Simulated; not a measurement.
Reactions of ClGeH5Si (`[SiH3][GeH2][Cl]`).

Gas-phase electronic energies from the program, PBE0-D4/def2-TZVP geometries. CCSD(T)/CBS adds triple-zeta CCSD(T) − MP2 to the extrapolated MP2 energy (def2 sets, frozen cores). This one scheme is used for every species. Double bonds are as drawn, so ΔE can hold a change between cis and trans. Functionals use def2-TZVPP. B3LYP here is the variant with VWN-RPA as its local correlation; programs differ in this. For Ge, Se outer-core shells are correlated without core-valence functions, which leaves a few kJ/mol of doubt a bond. Scalar relativity is left out up to krypton. One conformer a species, not always the lowest.

```json
{"reaction": "`[SiH3][GeH2][Cl]` + `[SiH3]BO[SiH3]` → `[SiH3][BH][GeH2][Cl]` + disiloxane", "B3LYP-D4 (kJ/mol)": "55", "PBE0-D4 (kJ/mol)": "60", "ωB97X-V (kJ/mol)": "52", "HF/CBS(def2) (kJ/mol)": "34", "CCSD(T)/CBS(def2) (kJ/mol)": "47"}
{"reaction": "`[SiH3][GeH2][Cl]` + `OC(O)(O)O` → `OC(O)(O)O[SiH3]` + `[Cl][GeH3]`", "B3LYP-D4 (kJ/mol)": "-62", "PBE0-D4 (kJ/mol)": "-47", "ωB97X-V (kJ/mol)": "-63", "HF/CBS(def2) (kJ/mol)": "-83", "CCSD(T)/CBS(def2) (kJ/mol)": "-62"}
{"reaction": "`[SiH3][GeH2][Cl]` + `[SiH3][SiH2][SiH2][SiH3]` → `[SiH3][SiH2][SiH2][SiH2][GeH2][SiH3]` + HCl", "B3LYP-D4 (kJ/mol)": "38", "PBE0-D4 (kJ/mol)": "30", "ωB97X-V (kJ/mol)": "43", "HF/CBS(def2) (kJ/mol)": "84", "CCSD(T)/CBS(def2) (kJ/mol)": "33"}
{"reaction": "`[SiH3][GeH2][Cl]` + `[CH3][GeH]([Cl])[Cl]` → `[CH3][GeH]([SiH3])[Cl]` + `[Cl][GeH2][Cl]`", "B3LYP-D4 (kJ/mol)": "9", "PBE0-D4 (kJ/mol)": "9", "ωB97X-V (kJ/mol)": "10", "HF/CBS(def2) (kJ/mol)": "10", "CCSD(T)/CBS(def2) (kJ/mol)": "10"}
{"reaction": "`[SiH3][GeH2][Cl]` + H–F → `[F][GeH2][SiH3]` + HCl", "B3LYP-D4 (kJ/mol)": "19", "PBE0-D4 (kJ/mol)": "27", "ωB97X-V (kJ/mol)": "16", "HF/CBS(def2) (kJ/mol)": "12", "CCSD(T)/CBS(def2) (kJ/mol)": "26"}
{"reaction": "`[SiH3][GeH2][Cl]` + `[SiH3]S[SiH2]S` → `[SiH3]S[SiH2]S[SiH3]` + `[Cl][GeH3]`", "B3LYP-D4 (kJ/mol)": "-50", "PBE0-D4 (kJ/mol)": "-49", "ωB97X-V (kJ/mol)": "-51", "HF/CBS(def2) (kJ/mol)": "-51", "CCSD(T)/CBS(def2) (kJ/mol)": "-52"}
{"reaction": "`[SiH3][GeH2][Cl]` + `N/C(O)=N\\C=O` → `O=[CH][GeH2][Cl]` + `N/C(O)=N\\[SiH3]`", "B3LYP-D4 (kJ/mol)": "41", "PBE0-D4 (kJ/mol)": "55", "ωB97X-V (kJ/mol)": "42", "HF/CBS(def2) (kJ/mol)": "27", "CCSD(T)/CBS(def2) (kJ/mol)": "34"}
{"reaction": "`[SiH3][GeH2][Cl]` + `CCSS[SiH3]` → `[SiH3]SS[SiH3]` + `C[CH2][GeH2][Cl]`", "B3LYP-D4 (kJ/mol)": "-58", "PBE0-D4 (kJ/mol)": "-56", "ωB97X-V (kJ/mol)": "-60", "HF/CBS(def2) (kJ/mol)": "-67", "CCSD(T)/CBS(def2) (kJ/mol)": "-65"}
{"reaction": "`[SiH3][GeH2][Cl]` + `C=C([SeH])CN` → `N[CH2][GeH2][SiH3]` + `C=C(Cl)[SeH]`", "B3LYP-D4 (kJ/mol)": "139", "PBE0-D4 (kJ/mol)": "140", "ωB97X-V (kJ/mol)": "140", "HF/CBS(def2) (kJ/mol)": "160", "CCSD(T)/CBS(def2) (kJ/mol)": "138"}
{"reaction": "`[SiH3][GeH2][Cl]` + HCl → `[Cl][GeH2][Cl]` + SiH₄", "B3LYP-D4 (kJ/mol)": "-57", "PBE0-D4 (kJ/mol)": "-50", "ωB97X-V (kJ/mol)": "-59", "HF/CBS(def2) (kJ/mol)": "-77", "CCSD(T)/CBS(def2) (kJ/mol)": "-53"}
```

Largest T1 diagnostic: 0.016, for `N/C(O)=N\C=O`.

Wall-clock times of runs on species here (2 to 20 atoms): PBE0-D4/def2-TZVPP single point (27 runs), 0.15 to 13 s each on 2 to 4 threads, plus one NVIDIA H100 GPU for 2 of the runs; B3LYP-D4/def2-TZVPP single point (27 runs), 0.25 to 19 s each on 2 to 4 threads, plus one NVIDIA H100 GPU for 2 of the runs; wB97X-V/def2-TZVPP single point (27 runs), 0.4 to 27 s each on 2 to 4 threads, plus one NVIDIA H100 GPU for 2 of the runs; PBE0-D4/def2-TZVP relaxation (27 runs), 0.65 s to 8.1 min each on 2 to 4 threads, plus one NVIDIA H100 GPU for 2 of the runs; CCSD(T)/def2-TZVPP single point (27 runs), 0.25 s to 10 min each on 2 to 4 threads, plus one NVIDIA H100 GPU for 3 of the runs; PBE0-D4/def2-TZVP vibrational analysis (19 runs), 1.2 s to 9.5 min each on 2 to 4 threads. They ran on various AMD EPYC, Arm Neoverse and Intel Xeon processors (where recorded). Some hosts and some GPUs were shared with other jobs. The program was a development build.
